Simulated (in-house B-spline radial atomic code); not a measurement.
Lr V (Lr4+): [Rn] 5f13

All numbers are computed (Dirac-Kohn-Sham HSE06, spherical fractional occupations, exact exchange averaged over the configuration; Fermi nucleus of rms radius 5.94651 fm) with an all-electron radial atomic-structure program (B-spline basis), not measured.

Screening seen three ways: the hydrogenic charge with the same mean radius, Z_r = [3n² - l(l+1)]/(2<r>), the one with the same energy, Z_e = n√(-2ε), and Slater's rules. Values are occupation-weighted means over j. An effective charge above Z reflects the relativistic contraction of the inner shells.

| shell | electrons | ε (eV) | <r> (bohr) | Z_r | Z_e | Slater |
| --- | --- | --- | --- | --- | --- | --- |
| 1s | 2 | -153530 | 0.01143 | 131.20 | 106.23 | 102.70 |
| 2s | 2 | -30081 | 0.04704 | 127.55 | 94.04 | 98.85 |
| 2p | 6 | -24608 | 0.04524 | 110.52 | 85.06 | 98.85 |
| 3s | 2 | -7912.9 | 0.1233 | 109.46 | 72.35 | 91.75 |
| 3p | 6 | -6399.3 | 0.129 | 96.89 | 65.06 | 91.75 |
| 3d | 10 | -5003 | 0.1202 | 87.38 | 57.53 | 81.85 |
| 4s | 2 | -2187.8 | 0.2655 | 90.38 | 50.72 | 75.25 |
| 4p | 6 | -1685.5 | 0.2883 | 79.77 | 44.52 | 75.25 |
| 4d | 10 | -1169.7 | 0.3011 | 69.74 | 37.09 | 63.85 |
| 4f | 14 | -704.77 | 0.2901 | 62.04 | 28.79 | 52.45 |
| 5s | 2 | -549.98 | 0.537 | 69.83 | 31.79 | 45.35 |
| 5p | 6 | -384.53 | 0.6056 | 60.27 | 26.58 | 45.35 |
| 5d | 10 | -207.68 | 0.7029 | 49.08 | 19.53 | 31.85 |
| 6s | 2 | -115.71 | 1.164 | 46.39 | 17.50 | 14.20 |
| 6p | 6 | -74.329 | 1.429 | 37.08 | 14.02 | 14.20 |
| 5f | 13 | -56.954 | 0.9523 | 33.08 | 10.23 | 20.80 |

The least bound orbital is 5f7/2 at -55.74 eV, while the most diffuse is 6p3/2 (<r> = 1.508 bohr against 0.9636 bohr): energy order and size order differ.

Spin-orbit splittings of the orbital energies (j = l + 1/2 above j = l - 1/2 when positive): 2p 6831 eV, 3p 1623 eV, 3d 303.7 eV, 4p 447.7 eV, 4d 78.11 eV, 4f 22.01 eV, 5p 118.5 eV, 5d 17.54 eV, 6p 20.49 eV, 5f 2.832 eV.

For the 1s electron the small component carries 16.7 % of the norm, the zero-frequency Breit interaction raises the level by 766.5 eV, self-energy by 565.6 eV, and vacuum polarisation lowers it by 169.3 eV.

Timing: the run behind this took 17 s (wall time) on one thread (processor not recorded).
